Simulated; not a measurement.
Born–Oppenheimer molecular dynamics of CH5AsO (8 atoms, charge 0, multiplicity 1). It starts from a relaxed structure.

All numbers below come from RHF/def2-SVP.

```json
{
  "ensemble": "NVE (velocity Verlet)",
  "time step": "0.5 fs",
  "steps asked": "269",
  "starting velocities drawn for": "700 K",
  "seed": "763021"
}
```

Frames 1 fs apart, positions in Å.

Velocities at 110.0 fs (Å/ps):

```
C 2.31 4.60 -2.59
O -4.26 -6.38 5.97
As 0.54 1.30 -1.26
H 13.72 -15.01 6.18
H 15.70 12.89 0.16
H -3.63 1.69 -18.41
H -16.79 -34.18 4.03
H -8.99 -15.68 37.90
```

```xyz
8
Properties=species:S:1:pos:R:3 time_fs=110.0 energy_less_start_eV=0.199 T=445
C -0.411 0.901 -0.207
O -0.749 -0.151 0.611
As 0.269 -1.595 0.772
H -0.556 0.553 -1.207
H 0.553 1.427 -0.077
H -1.167 1.683 -0.025
H 1.666 -0.970 0.878
H 0.436 -2.018 -0.706
8
Properties=species:S:1:pos:R:3 time_fs=111.0 energy_less_start_eV=0.209 T=432
C -0.409 0.906 -0.210
O -0.753 -0.158 0.617
As 0.269 -1.594 0.771
H -0.540 0.539 -1.207
H 0.569 1.435 -0.076
H -1.169 1.684 -0.044
H 1.648 -1.003 0.881
H 0.427 -2.032 -0.666
8
Properties=species:S:1:pos:R:3 time_fs=112.0 energy_less_start_eV=0.247 T=383
C -0.408 0.912 -0.212
O -0.756 -0.164 0.624
As 0.270 -1.593 0.770
H -0.520 0.528 -1.217
H 0.580 1.432 -0.073
H -1.170 1.683 -0.064
H 1.631 -1.033 0.882
H 0.418 -2.042 -0.630
8
Properties=species:S:1:pos:R:3 time_fs=113.0 energy_less_start_eV=0.300 T=316
C -0.407 0.919 -0.215
O -0.759 -0.170 0.630
As 0.270 -1.591 0.769
H -0.497 0.522 -1.234
H 0.585 1.419 -0.068
H -1.170 1.681 -0.085
H 1.621 -1.057 0.882
H 0.410 -2.052 -0.602
8
Properties=species:S:1:pos:R:3 time_fs=114.0 energy_less_start_eV=0.333 T=274
C -0.408 0.924 -0.217
O -0.760 -0.176 0.637
As 0.270 -1.591 0.768
H -0.469 0.521 -1.252
H 0.584 1.397 -0.060
H -1.171 1.681 -0.106
H 1.620 -1.072 0.880
H 0.402 -2.061 -0.589
8
Properties=species:S:1:pos:R:3 time_fs=115.0 energy_less_start_eV=0.322 T=287
C -0.408 0.929 -0.220
O -0.761 -0.180 0.643
As 0.270 -1.590 0.768
H -0.439 0.526 -1.266
H 0.579 1.369 -0.050
H -1.173 1.683 -0.125
H 1.631 -1.077 0.877
H 0.397 -2.070 -0.592
8
Properties=species:S:1:pos:R:3 time_fs=116.0 energy_less_start_eV=0.283 T=337
C -0.409 0.932 -0.224
O -0.762 -0.183 0.648
As 0.270 -1.589 0.768
H -0.408 0.538 -1.274
H 0.573 1.338 -0.035
H -1.177 1.686 -0.143
H 1.652 -1.074 0.872
H 0.392 -2.080 -0.612
8
Properties=species:S:1:pos:R:3 time_fs=117.0 energy_less_start_eV=0.252 T=377
C -0.411 0.932 -0.228
O -0.761 -0.185 0.653
As 0.269 -1.589 0.768
H -0.377 0.555 -1.274
H 0.569 1.308 -0.017
H -1.183 1.692 -0.159
H 1.679 -1.063 0.864
H 0.388 -2.088 -0.642
8
Properties=species:S:1:pos:R:3 time_fs=118.0 energy_less_start_eV=0.252 T=376
C -0.414 0.931 -0.233
O -0.760 -0.185 0.656
As 0.269 -1.589 0.768
H -0.347 0.576 -1.270
H 0.571 1.282 0.007
H -1.188 1.698 -0.172
H 1.706 -1.048 0.853
H 0.384 -2.092 -0.677
8
Properties=species:S:1:pos:R:3 time_fs=119.0 energy_less_start_eV=0.287 T=332
C -0.417 0.928 -0.237
O -0.759 -0.184 0.659
As 0.268 -1.589 0.769
H -0.320 0.596 -1.263
H 0.576 1.263 0.034
H -1.190 1.704 -0.183
H 1.728 -1.029 0.840
H 0.380 -2.091 -0.711
8
Properties=species:S:1:pos:R:3 time_fs=120.0 energy_less_start_eV=0.334 T=272
C -0.420 0.924 -0.240
O -0.758 -0.182 0.660
As 0.268 -1.589 0.769
H -0.297 0.613 -1.260
H 0.582 1.250 0.065
H -1.190 1.706 -0.191
H 1.741 -1.008 0.823
H 0.376 -2.082 -0.739
8
Properties=species:S:1:pos:R:3 time_fs=121.0 energy_less_start_eV=0.357 T=242
C -0.424 0.919 -0.242
O -0.756 -0.179 0.661
As 0.268 -1.590 0.770
H -0.277 0.625 -1.262
H 0.583 1.244 0.095
H -1.185 1.706 -0.196
H 1.744 -0.988 0.803
H 0.372 -2.067 -0.758
```

Of the whole run (134 fs, mean temperature of the second half 355 K): The conserved energy stayed within 0.35 meV per atom of its start (net change 0.23 meV per atom), so the integration is sound. The temperature averaged 0.51 of the 700 K drawn at the start: a run that starts near a minimum puts about half its kinetic energy into the potential. A run of 0.13 ps of so small a system gives no equilibrium averages.

Time of the run: 30 min on 1 thread of Intel(R) Xeon(R) Processor @ 2.50GHz (Skylake/Cascade Lake), with other jobs on the host, peak memory 0.16 GiB.
